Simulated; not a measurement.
Values are calculated unless marked as measured or tabulated.
Question: Cm2+, 94 electrons, occupied as [Rn] 5f7.75 6f0.25 (fractional occupations, a model configuration). Level of theory: Dirac Kohn-Sham, PBE, spin-unpolarised, spherical densities, point nucleus; open shells fill j = l - 1/2 first (a radial shooting solver on a logarithmic mesh with Libxc functionals). Some entries of the table are withheld. Estimate them.

orbital  occ.  eigenvalue (hartree)  <r^2> (bohr^2)
1s1/2       2             -4727.938       0.0002309
2s1/2       2             -897.8887        0.003379
2p1/2       2             -866.6055        0.002308
2p3/2       4             -692.2415        0.003469
3s1/2       2             -230.1003         0.02191
3p1/2       2                   (1)         0.01961
3p3/2       4                   (2)         0.02568
3d3/2       4             -153.4487         0.01916
3d5/2       6             -145.4207         0.02076
4s1/2       2             -60.46217             (3)
4p1/2       2                   (4)         0.09996
4p3/2       4                   (5)          0.1265
4d3/2       4             -33.11335          0.1245
4d5/2       6             -31.15562          0.1327
4f5/2       6             -17.87310          0.1232
4f7/2       8             -17.34461          0.1272
5s1/2       2             -14.07429          0.4214
5p1/2       2             -11.49887          0.4537
5p3/2       4              -8.80996          0.5749
5d3/2       4              -5.06781          0.7117
5d5/2       6              -4.66813          0.7630
6s1/2       2              -2.50335           2.057
6p1/2       2              -1.75315           2.578
6p3/2       4              -1.32881           3.501
5f5/2       6              -0.70980           1.900
5f7/2    1.75              -0.66091           2.041
7s1/2       0              -0.58784           12.62
6d3/2       0              -0.54705           7.813
6d5/2       0              -0.51913           8.567
6f5/2    0.25                   (6)           52.47
6f7/2       0                   (7)           53.20

Answer: 
(1) 3p1/2 eigenvalue (hartree): -215.9523
(2) 3p3/2 eigenvalue (hartree): -175.3207
(3) 4s1/2 <r^2> (bohr^2): 0.1007
(4) 4p1/2 eigenvalue (hartree): -54.02147
(5) 4p3/2 eigenvalue (hartree): -43.20125
(6) 6f5/2 eigenvalue (hartree): -0.18462
(7) 6f7/2 eigenvalue (hartree): -0.18379

The run behind this took 0.3 s (wall time) on one thread (processor not recorded).
